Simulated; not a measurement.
A set of 12 reactions (redistribution), with CCSD(T)/CBS values in kJ/mol:

| reaction | ΔE |
| --- | --- |
| `C=C(Cl)[SiH2][AlH2]` + `NC[SeH]` → `NC[SiH2][AlH2]` + `C=C(Cl)[SeH]` | 37.0 |
| `[CH3][SbH][SH]` + `F[SiH](F)S` → `[CH3][SbH2]` + `F[Si](F)(S)S` | -8.4 |
| `[SiH3][GeH2][SH]` + `OB(O)OC[SiH3]` → `[SiH3][CH2][GeH2][SH]` + `OB(O)O[SiH3]` | -198.8 |
| `OB([SiH3])N[SiH3]` + `[AlH2][SeH]` → `OB[SiH3]` + `[SiH3][NH][AlH][SeH]` | 13.5 |
| `[NH2][Sn][SH]` + `[Cl][Hf]([Cl])([Cl])[Cl]` → `[SH][Sn][Cl]` + `[NH2][Hf]([Cl])([Cl])[Cl]` | -6.1 |
| `[CH3][Ge]([CH3])([Cl])[SeH]` + `N[SiH2]CF` → `N[SiH2]C[SeH]` + `[CH3][Ge]([CH3])([F])[Cl]` | -82.6 |
| `[OH][Hf]([Cl])([Cl])[Cl]` + `[OH][Ge][SH]` → `[SH][Hf]([Cl])([Cl])[Cl]` + `[OH][Ge][OH]` | 60.6 |
| `OC[SiH2]S` + `O[SiH2][SiH2]Cl` → `OC[SiH](O)S` + `[SiH3][SiH2]Cl` | -23.8 |
| `CC(C)(C)[O][Ge][Cl]` + `CC(C)(C)O[Si]O` → `CC(C)(C)[O][Ge][O]C(C)(C)C` + `O[Si]Cl` | 51.2 |
| `Br[SiH2]Br` + `[OH][GeH2][C]1=CN1` → `Br[SiH2]C1=CN1` + `[OH][GeH2][Br]` | -11.7 |
| `OP[SiH2][SiH3]` + `ClC[SiH2][SeH]` → `OP[SiH2][SeH]` + `[SiH3][SiH2]CCl` | 8.3 |
| `C[Si](C)(C)CBCl` + `[NH2][Al]([F])[Cl]` → `C[Si](C)(C)[Al]([F])[Cl]` + `NCBCl` | 200.7 |

Calculated with an electronic-structure code (gas phase, PBE0-D4/def2-TZVP geometries, no zero-point term in ΔE). CCSD(T)/CBS is the MP2 limit (def2-TZVPP, def2-QZVPP) plus CCSD(T) − MP2 in def2-TZVPP, frozen cores. This one scheme is used for every species. DFT in def2-TZVPP. B3LYP here is the variant with VWN-RPA as its local correlation; programs differ in this. def2 core potentials past Kr. For Br, Ge, Hf, Sb, Se, Sn outer-core shells are correlated without core-valence functions, which leaves a few kJ/mol of doubt a bond. Scalar relativity is left out up to krypton. One conformer a species, not always the lowest. Close contacts that the SMILES don't draw, and that count in the energies: Al···Cl 2.59 Å in `C=C(Cl)[SiH2][AlH2]`.

Q: Give the mean, mean absolute and largest difference (level minus CCSD(T)/CBS, kJ/mol) for: PBE0-D4, ωB97X-V, ωB97M-V, B2PLYP, PBE, PBE0, B3LYP, HF/def2-TZVPP, MP2/def2-TZVPP, CCSD/def2-TZVPP, HF/def2-QZVPP, MP2/def2-QZVPP, MP2/CBS(def2), CCSD/CBS(def2). (Best estimate.)

A: Computed: 
```tsv
level	mean	mean absolute	largest
PBE0-D4	0.4	7.4	20.2
ωB97X-V	0.1	4.6	11.1
ωB97M-V	0.7	3.5	-6.6
B2PLYP	-0.2	3.0	-7.0
PBE	0.0	9.7	34.7
PBE0	0.2	8.0	-23.9
B3LYP	0.5	7.7	18.5
HF/def2-TZVPP	0.4	6.8	13.8
MP2/def2-TZVPP	-1.3	4.3	-13.5
CCSD/def2-TZVPP	-0.7	1.4	-5.6
HF/def2-QZVPP	0.3	6.6	13.8
MP2/def2-QZVPP	-0.9	4.2	-14.7
MP2/CBS(def2)	-0.6	4.2	-15.1
CCSD/CBS(def2)	0.0	1.3	2.9
```

The largest T1 diagnostic in the set is 0.016, for `[NH2][Sn][SH]` (customary mark 0.02).

CCSD(T)/CBS is a level of theory with its own doubt, and the functionals carry their triple-zeta basis error, so these figures describe this set and don't rank the functionals.

Wall times of runs on species here (4 to 29 atoms): PBE0-D4/def2-TZVPP single point (48 runs), 1.1 to 19 s each on 2 to 11 threads, plus one NVIDIA H100 GPU for 6 of the runs; wB97X-V/def2-TZVPP single point (48 runs), 2.6 to 41 s each on 2 to 11 threads, plus one NVIDIA H100 GPU for 6 of the runs; wB97M-V/def2-TZVPP single point (48 runs), 3.4 to 59 s each on 2 to 11 threads, plus one NVIDIA H100 GPU for 6 of the runs; PBE0-D4/def2-TZVP relaxation (48 runs), 7 s to 1.8 min each on 2 to 11 threads, plus one NVIDIA H100 GPU for 8 of the runs; CCSD(T)/def2-QZVPP single point, 39 s on 2 threads; PBE0-D4/def2-TZVP vibrational analysis (31 runs), 26 s to 2.8 min each on 2 to 4 threads, plus one NVIDIA H100 GPU for 2 of the runs. They ran on various AMD EPYC, Arm Neoverse and Intel Xeon processors (where recorded). Some hosts and some GPUs were shared with other jobs. The program was a development build.
